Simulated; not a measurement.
Species: neutral meitnerium. Configuration: [Rn] 5f14 6d7 7s2 (a chosen configuration; the ground configuration is not known).

All-electron calculation, scalar-relativistic Kohn-Sham, XLYP, spin-polarised, spherical densities, point nucleus; open shells are filled with parallel spins first (spin-orbit coupling, left out, can overturn this in heavy ions). Program: a radial shooting solver on a logarithmic mesh with Libxc functionals.

Energy parts (eV):
| part | energy |
|---|---|
| total | -1189297.43 |
| kinetic | 1561306.59 |
| electron-nucleus | -3159538.03 |
| Hartree | 426696.12 |
| exchange-correlation | -17762.10 |

Orbitals (lengths in bohr, moments of r in powers of bohr; <r^-3> diverges for s and p1/2; r(max) is where P^2 peaks):
orbital  occ.  eigenvalue (eV)  <r^-3>    r(max)
1s down     1        -179663.0       -  0.005604
1s up       1        -179663.0       -  0.005604
2s up       1        -36091.46       -   0.03596
2s down     1        -36091.37       -   0.03596
2p up       3        -27451.47  102100   0.03306
2p down     3        -27451.39  102100   0.03306
3s up       1        -9587.886       -    0.1038
3s down     1        -9587.855       -    0.1038
3p up       3        -7278.065   26570    0.1119
3p down     3        -7278.034   26570    0.1119
3d up       5        -5830.934    2420   0.09255
3d down     5        -5830.876    2420   0.09255
4s up       1        -2690.088       -    0.2302
4s down     1        -2690.018       -    0.2302
4p up       3        -1943.877    7614    0.2564
4p down     3        -1943.815    7614    0.2564
4d up       5        -1392.827   651.2    0.2591
4d down     5        -1392.754   651.2    0.2591
4f up       7        -869.3503   152.5    0.2189
4f down     7        -869.2796   152.5    0.2189
5s up       1        -673.9211       -    0.4609
5s down     1        -673.7511       -    0.4609
5p up       3        -428.4095    2123    0.5265
5p down     3        -428.2605    2123    0.5266
5d up       5        -230.7718   158.2    0.5807
5d down     5        -230.6268   158.2    0.5808
6s up       1        -113.2147       -    0.9284
6s down     1        -112.5725       -    0.9271
6p up       3         -50.8939   384.8     1.135
5f up       7         -49.7028   25.21    0.6544
6p down     3         -49.6820   390.8     1.131
5f down     7         -49.3940   25.33    0.6542
7s up       1          -8.5355       -     2.247
7s down     1          -7.5179       -     2.282
6d up       5          -6.3317   13.89     1.538
6d down     2          -4.9183   13.49     1.536

The highest occupied level is 6d down at -4.918 eV. The density falls to 0.001 e/bohr^3 at r = 4.55 bohr. Spin moment in Bohr magnetons: 3. Summed over all electrons, <r^2> = 82.31 bohr^2, which gives a Langevin (diamagnetic) susceptibility term of -65.2 x 10^-6 cm^3/mol.

Timing: the run behind this took 0.46 s on one thread (processor not recorded).
